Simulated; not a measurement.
Consider the formal exchange of groups at a Ge–N bond: `C#[C][GeH2][NH2]` + `CCl` → `C#[C][GeH2][CH2]Cl` + NH₃.

Gas-phase electronic energies from the program, PBE0-D4/def2-TZVP geometries. CBS: MP2 limit from def2 TZ/QZ plus the TZ coupled-cluster correction, frozen cores. This one scheme is used for every species. DFT in def2-TZVPP. For Ge outer-core shells are correlated without core-valence functions, which leaves a few kJ/mol of doubt a bond. Scalar relativity is left out up to krypton. One conformer a species, not always the lowest.

```
          level  ΔE (eV)
         B2PLYP     0.28
           PBE0     0.26
CCSD/def2-TZVPP     0.26
 MP2/def2-QZVPP     0.21
```

**Question.** What does CCSD(T)/CBS give? (Best estimate.)

**Answer.** Computed: +0.21 eV. The listed levels differ from it by 0.07, 0.05, 0.05, 0.00 eV.

Largest T1 diagnostic among the species: 0.012.

The D4 term adds −0.06 eV with B3LYP and −0.03 eV with PBE0; it sums over pairs of atoms, weighted by their polarisabilities, and B3LYP, whose exchange is more repulsive, gets the larger term. In def2-TZVPP, CCSD(T) changes the Hartree–Fock value by −0.18 eV (the triples alone add −0.02 eV) and MP2 changes it by −0.19 eV.

B3LYP here is the variant with VWN-RPA as its local correlation; programs differ in this.

CCSD(T)/CBS has its own doubt, a few kJ/mol and more with outer-core shells, so smaller differences from it don't rank the levels.

Wall times of runs on species here (4 to 10 atoms): PBE0-D4/def2-TZVPP single point (4 runs), 0.46 to 3.3 s each; CCSD(T)/def2-TZVPP single point (4 runs), 1.6 s to 3.4 min each. They ran on 2 to 4 threads of AMD EPYC 7R13 or Arm Neoverse V2 (where recorded). Some hosts were shared, so the times are rough. The program was a development build.
